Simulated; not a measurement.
`F[CH2][AlH][Br]`. The species carries charge 0 and has multiplicity 1.

```xyz
7

F     0.9476   -1.6224    0.0901
C     0.8947   -0.2517   -0.1389
Al   -0.9149    0.5056    0.0988
Br   -2.6127   -0.8499    0.6795
H     1.2657   -0.0615   -1.1554
H     1.6117    0.2345    0.5368
H    -1.1920    2.0455   -0.1109
```

(1) What are the harmonic wavenumbers in cm⁻¹ at PBE0-D4/def2-TZVP (finite differences of forces, unscaled)? (An estimate is asked.)

(2) Is this a minimum?

(3) Give the ideal-gas thermochemistry at 298.15 K and 1 bar (rigid rotor, harmonic oscillator; point group Cs, symmetry number 1).

Results:

(1) The calculation gave: 63, 79, 305, 374, 402, 554, 650, 694, 1062, 1243, 1275, 1449, 1953, 3007, 3050.

(2) Yes, all 15 modes are real.

(3) Zero-point energy 96.7 kJ/mol; H(298) − E = 114.8 kJ/mol; entropy 340.3 J/(mol·K), of which translation 170.6, rotation 115.0, vibration 54.7; G(298) − E = 13.4 kJ/mol. Modes under 100 cm⁻¹ are hindered rotations or soft bends, so the harmonic entropy is rough.

Wall-clock times of runs on this molecule (7 atoms): PBE0-D4/def2-TZVP relaxation, 19 s; PBE0-D4/def2-TZVP vibrational analysis, 70 s. They ran on 2 threads of Intel Xeon Platinum 8581C. The hosts were shared, and the program was a development build.
